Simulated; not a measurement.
A set of 12 reactions (ligand exchange), with CCSD(T)/CBS values in kJ/mol:

```json
{"reaction": "`[NH2][GeH2][O][SiH](N)F` + `N[SiH2]N` → `N[SiH2]N[SiH](N)F` + `[NH2][GeH2][OH]`", "ΔE": "61.1"}
{"reaction": "`[SiH3][SiH2]BCl` + H₂Te → `[SiH3][SiH2][TeH]` + `BCl`", "ΔE": "-76.6"}
{"reaction": "`O[SiH2][Si](O)(Cl)Cl` + HCl → `O[Si](Cl)(Cl)Cl` + `O[SiH3]`", "ΔE": "-98.4"}
{"reaction": "`CO[SiH](O)S` + H–F → `CO[SiH](O)F` + H₂S", "ΔE": "-95.3"}
{"reaction": "`C[O][In]([SH])[SH]` + HBr → `[SH][In]([SH])[Br]` + CH₃OH", "ΔE": "-111.3"}
{"reaction": "`[NH2][AlH][CH2][SiH3]` + HCl → `[SiH3][CH2][AlH][Cl]` + NH₃", "ΔE": "-74.0"}
{"reaction": "`O[SiH2]S[Si](O)(O)O` + `CCS` → `CCS[Si](O)(O)O` + `O[SiH2]S`", "ΔE": "10.0"}
{"reaction": "`[SH][GeH2][Cl]` + HI → `[Cl][GeH2][I]` + H₂S", "ΔE": "-34.2"}
{"reaction": "`O[SiH2][TeH]` + `CO[SiH](O)O` → `CO[SiH](O)O[SiH2]O` + H₂Te", "ΔE": "-68.9"}
{"reaction": "`[CH3][Ga]([F])[F]` + `O[SiH3]` → `[F][Ga]([F])[O][SiH3]` + CH₄", "ΔE": "-52.1"}
{"reaction": "`BC([SiH3])=S` + `N[SiH]1CN1` → `BN[SiH]1CN1` + `[SiH3]C=S`", "ΔE": "-92.1"}
{"reaction": "`O[SiH2]PS` + `C[SiH2]N` → `C[SiH2]NPS` + `O[SiH3]`", "ΔE": "18.5"}
```

Gas-phase electronic energies from the program, PBE0-D4/def2-TZVP geometries. CBS: MP2 limit from def2 TZ/QZ plus the TZ coupled-cluster correction, frozen cores. This one scheme is used for every species. Functionals use def2-TZVPP. B3LYP here is the variant with VWN-RPA as its local correlation; programs differ in this. Elements past krypton have def2 core potentials. For Br, Ga, Ge, I, In, Te outer-core shells are correlated without core-valence functions, which leaves a few kJ/mol of doubt a bond. Scalar relativity is left out up to krypton. Each species was taken in one conformer, which may not be the lowest. Close contacts that the SMILES don't draw, and that count in the energies: S···B 2.10 Å in `BC([SiH3])=S`.

(1) Give the mean, mean absolute and largest difference (level minus CCSD(T)/CBS, kJ/mol) for: PBE0-D4, B3LYP-D4, ωB97M-V, PBE, r2SCAN, PBE0, B3LYP, MP2/def2-TZVPP, SCS-MP2/def2-TZVPP, CCSD/def2-TZVPP, HF/def2-QZVPP, MP2/def2-QZVPP, SCS-MP2/def2-QZVPP, MP2/CBS(def2). (Estimate.)

The largest T1 diagnostic in the set is 0.020, for `BC([SiH3])=S` (customary mark 0.02).

CCSD(T)/CBS is a level of theory with its own doubt, and the functionals carry their triple-zeta basis error, so these figures describe this set and don't rank the functionals.

## Answers

(1) The program gave:
```
             level   mean  mean absolute  largest
           PBE0-D4    4.1            6.5     12.4
          B3LYP-D4   -0.1            3.0      6.6
           ωB97M-V   -0.5            2.7     -4.9
               PBE    8.0            9.1     20.6
            r2SCAN    2.6            4.0     15.4
              PBE0    3.9            6.6     13.9
             B3LYP   -0.6            3.7    -13.6
    MP2/def2-TZVPP   -1.8            3.2    -10.5
SCS-MP2/def2-TZVPP   -3.8            5.0    -14.6
   CCSD/def2-TZVPP   -2.2            5.0    -10.4
     HF/def2-QZVPP  -13.9           16.1    -31.2
    MP2/def2-QZVPP   -1.8            3.8    -10.0
SCS-MP2/def2-QZVPP   -3.8            4.2    -10.4
     MP2/CBS(def2)   -1.4            4.7    -12.9
```

Wall-clock times of runs on species here (2 to 15 atoms): PBE0-D4/def2-TZVPP single point (43 runs), 0.15 to 8.5 s each on 2 to 4 threads, plus one NVIDIA H100 GPU for 6 of the runs; CCSD(T)/def2-QZVPP single point (12 runs), 0.75 to 87 s each on 2 threads, plus one NVIDIA H100 GPU for 2 of the runs; B97M-V/def2-TZVPP single point (35 runs), 0.45 to 17 s each on 2 to 4 threads; MP2/def2-QZVPP single point (31 runs), 3 to 47 s each on 2 to 4 threads, plus one NVIDIA H100 GPU for 6 of the runs; PBE0-D4/def2-TZVP relaxation (43 runs), 0.6 s to 3.5 min each on 2 to 4 threads, plus one NVIDIA H100 GPU for 6 of the runs; PBE0-D4/def2-TZVP vibrational analysis (35 runs), 1.2 s to 5.2 min each on 2 to 4 threads. They ran on various AMD EPYC, Arm Neoverse and Intel Xeon processors (where recorded). Some hosts and some GPUs were shared, so the times are rough. The program was a development build.
